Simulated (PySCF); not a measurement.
Al(OH)3(NH3) (AlH6NO3), SMILES N.[OH][Al]([OH])[OH] (of its parts, which are bonded in the computed structure), neutral, multiplicity 1. Atoms are numbered in the order given.

```xyz
11

Al     0.0000     0.0000     0.2435
O     -0.5327     1.6273     0.5119
H     -1.2525     1.8208     1.1181
O      1.6757    -0.3523     0.5119
H      2.2030     0.1743     1.1181
O     -1.1430    -1.2750     0.5119
H     -0.9506    -1.9950     1.1181
N      0.0000     0.0000    -1.7769
H      0.9425    -0.1915    -2.1225
H     -0.3054     0.9120    -2.1225
H     -0.6371    -0.7204    -2.1225
```

The structure is a stationary point at B3LYP-D3(BJ)/def2-SVP. The structure was generated by enumeration; whether it is a known compound was not checked. One conformer was computed; it need not be the lowest.

Two levels are set side by side: PBE/pcSseg-1 (PySCF) and PBE0/pcSseg-1 (PySCF). GIAO shifts against H2O (¹⁷O), NH3 (¹⁵N), TMS (¹H) at the same level; non-relativistic, no solvent, atoms listed together averaged. Differences are taken from unrounded values.

| quantity | PBE0 | PBE | PBE minus PBE0 |
|---|---|---|---|
| δ(¹⁷O) of O2, O4, O6 (ppm) | 13.0 | 18.8 | 5.7 |
| δ(¹H) of H3, H5, H7 (ppm) | 0.71 | 0.60 | -0.11 |
| δ(¹⁵N) of N8 (ppm) | 34.8 | 39.1 | 4.3 |
| δ(¹H) of H9, H10, H11 (ppm) | 2.29 | 2.09 | -0.20 |

Rough cost on one machine, each run with all the roots and properties that it gave: PBE0 against PBE within a factor of 2.
